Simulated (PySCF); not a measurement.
Caution: the restricted solution is unstable towards spin-unrestricted or complex orbitals, so a lower solution exists.

Cartesian coordinates (Å):
```xyz
6

F      2.1620    -0.3821     0.1789
C      1.3153     0.2451    -0.5934
Si    -0.5174     0.0342     0.0418
H     -0.7578    -0.7710     1.2720
H     -1.2201    -0.5605    -1.1257
H     -0.9820     1.4343     0.2264
```
Charge 0, spin multiplicity 1.

Question: What HOMO–LUMO gap, dipole moment, HOMO, total energy and LUMO does PySCF 2.14.0 with PBE0-D3(BJ)/def2-TZVP give?

Answer: 
```yaml
HOMO–LUMO gap: 3.40 eV
dipole_moment: 1.54 D
HOMO: -6.39 eV
total_energy: -428.8894 Ha
LUMO: -2.99 eV
```
